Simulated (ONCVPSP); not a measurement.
## Varying the ONCV potential for Am

Base potential:

```json
{
  "Element": "Am",
  "Generator": "ONCVPSP 4.0.1",
  "Type": "optimised norm-conserving Vanderbilt (ONCV)",
  "Functional": "PBE",
  "Relativity": "scalar-relativistic",
  "Frozen core": "[Xe] 4f14 5d10 5f6",
  "Valence charge": "11",
  "Reference configuration": "6s2 6p6 6d1 7s2",
  "Partial waves": "6s+7s: rc 2.15 bohr, ncon 4, nbas 7, qcut 5 1/bohr, 2 projectors; 6p: rc 2.90 bohr, ncon 4, nbas 9, qcut 5.2 1/bohr, 3 projectors, debl 3.7 Ha; 6d: rc 4.00 bohr, ncon 4, nbas 8, qcut 4.5 1/bohr, 3 projectors, debl 3.4 Ha",
  "Local potential": "polynomial inside 2.10 bohr (lpopt 1, dvloc0 0 Ha)",
  "Core correction": "Teter function, fcfact 1.75, rcfact 1.45"
}
```

All-electron outer shells of the reference configuration (PBE, scalar-relativistic, ld1.x):

```csv
shell,level (eV),outermost node (bohr),outermost maximum (bohr)
6s,-54.03,0.73,1.26
6p,-25.33,0.83,1.50
5f,-5.99,0.41,0.95
7s,-4.45,1.64,3.31
6d,-2.10,1.00,2.27
```

Cutoffs, loose and tight: the cutoffs (Ha) at which the residual kinetic energy of the hardest occupied pseudo-wave falls to 1 and 0.1 mHa per electron. They do not see the model core or the augmentation charge, which bear on the density cutoff. Test errors are all-electron minus pseudo excitation energies from the reference, over the configurations 6s2 6p6 6d1 7s1; 6s2 6p6 6d1 7s0; 6s2 6p6 6d0 7s0; 6s2 6p5 6d1 7s2. A dash means not determined; rows that change the core or the reference have their own tests. The largest error is taken over the tests solved by every variant that gives reliable tests at all: 6s2 6p5 6d1 7s2; 6s2 6p6 6d1 7s0; 6s2 6p6 6d1 7s1.

```tsv
change	outcome	cutoff, loose	cutoff, tight	bound ghosts	GHOST(+) flags above zero	largest test error (meV)
base	generated	10 Ha	12 Ha	none	none	-465
p: rc 2.52	generated	10 Ha	12 Ha	none	none	-438
p: rc 2.94	generated	10 Ha	12 Ha	none	none	-471
p: rc 3.28	generated, projector energies reset by the program	10 Ha	12 Ha	none	none	-484
p: rc 3.8	generated, projector energies reset by the program	10 Ha	12 Ha	none	none	-473
p: rc 4.04	generated, projector energies reset by the program	10 Ha	12 Ha	none	none	-435
```

(1) What comes out with this change to the base: p: rc 2.1?

Answers

(1) outcome: generated; cutoff, loose: 11 Ha; cutoff, tight: 15 Ha; bound ghosts: none; GHOST(+) flags above zero: none; largest test error (meV): -405.

Reading the sweep of the p radius (base included, trends over the rows without a ghost): The loose cutoff stays near 10 Ha.

Time and hardware: 7 timed runs behind this needed 8.9 to 9.4 s of wall time each (median 8.9 s), on one thread (processor not recorded).
